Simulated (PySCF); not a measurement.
Here is a job for PySCF.
```python
from pyscf import gto, scf, dft

mol = gto.Mole()
mol.atom = '''
    C    -1.64152590   -0.45306691   -0.65776818
    N    -0.64574011    0.23343216    0.10685618
    C    -0.93627875    0.37511934    1.50063280
    C     0.70857036   -0.24991731   -0.25698073
    C     1.83775129    0.43318640    0.50010612
    O     0.88518313   -0.42430812   -1.53561110
    H    -2.60817453    0.03162618   -0.51998919
    H    -1.32124666   -0.41190406   -1.70258188
    H    -1.73653915   -1.51464916   -0.38864660
    H    -0.26404130    1.10315755    1.94950906
    H    -0.84390322   -0.57533533    2.04704349
    H    -1.96388122    0.72382060    1.61177281
    H     2.76969741    0.15967388    0.01431978
    H     1.73470914    1.52293415    0.47657954
    H     1.86099316    0.08918673    1.53294838
'''
mol.basis = 'sto-3g'
mol.spin = 2
mol.verbose = 3
mol.build()

mf = dft.UKS(mol)
mf.xc = 'b3lyp'
mf.kernel()
```

Task: Give the number of basis functions at the level B3LYP/STO-3G run with PySCF.

Result: 39

Task: What is the computed total energy (B3LYP/STO-3G)?

Result: -284.0221 Eh

Task: Predict the HOMO energy from B3LYP/STO-3G.

Result: -0.67 eV

Task: Estimate the Mulliken (on the basis functions themselves) charges in atom order that B3LYP/STO-3G returns for this input.

Result: C1 -0.14, N2 -0.23, C3 -0.14, C4 0.08, C5 -0.24, O6 -0.08, H7 0.09, H8 0.09, H9 0.07, H10 0.09, H11 0.08, H12 0.09, H13 0.09, H14 0.08, H15 0.08

These values belong to the state on which the SCF converged, which isn't shown to be the lowest.

Task: Roughly what does it cost on one core?

Result: roughly 16 core-seconds.
